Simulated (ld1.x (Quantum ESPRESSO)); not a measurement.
**Building the TM potential for Pa (PBE, scalar-relativistic).**

Pa, norm-conserving Troullier–Martins (Kleinman–Bylander form), made with ld1.x (Quantum ESPRESSO) 7.5 (PBE, scalar-relativistic). Core [Rn], reference 5f2 6d1 7s2 7p0. Waves: 7p (bound, empty): rc 3.20 bohr; 6d (bound): rc 3.35 bohr; 5f (bound): rc 1.40 bohr; 7s (bound): rc 3.00 bohr. Local part: the s channel. Core correction: none.

All-electron outer shells of the reference configuration (PBE, scalar-relativistic, ld1.x):

| shell | level (eV) | outermost node (bohr) | outermost maximum (bohr) |
| --- | --- | --- | --- |
| 6s | -45.67 | 0.80 | 1.39 |
| 6p | -22.40 | 0.91 | 1.65 |
| 7s | -4.16 | 1.79 | 3.54 |
| 6d | -2.37 | 1.10 | 2.46 |
| 5f | -2.35 | 0.45 | 1.11 |
| 7p | -1.16 | 2.27 | 5.02 |

Is a potential produced?

No. ld1.x (Quantum ESPRESSO) 7.5 stopped with "run_pseudo: Errors in PS-KS equation": the pseudo-atom solver did not find the valence states with the expected number of nodes, which is the usual sign of a ghost state.

Run time: the run behind this lasted 0.51 s of wall time on one thread (processor not recorded).
